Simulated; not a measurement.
`[SiH3]O/C=[N]\[SbH2]`. Charge 0, multiplicity 1. Sb takes the def2 core potential.

Cartesian coordinates in Å:
```
Si 0.390 0.665 1.732
O 0.059 0.031 0.226
C -0.372 0.734 -0.846
N -0.622 0.271 -1.980
Sb -0.393 -1.742 -2.376
H 0.818 -0.486 2.553
H 1.469 1.680 1.631
H -0.828 1.299 2.296
H -0.499 1.808 -0.652
H -1.163 -2.327 -0.957
H 1.141 -1.933 -1.627
```

**Question.** What are the harmonic wavenumbers in cm⁻¹ at PBE0-D4/def2-TZVP (finite differences of forces, unscaled)? (Estimate.)

**Answer.** The program gave: 41i, 77, 86, 111, 185, 328, 490, 551, 656, 670, 711, 716, 824, 910, 943, 949, 964, 973, 1164, 1395, 1741, 1926, 1933, 2234, 2237, 2279, 3036.

**Question.** Is this a minimum?

**Answer.** No: 1 imaginary mode, so it is a saddle point.

Wall-clock time of a run on this molecule: PBE0-D4/def2-TZVP vibrational analysis, 3.2 min. It ran on 4 threads (processor not recorded). Development build of the program.
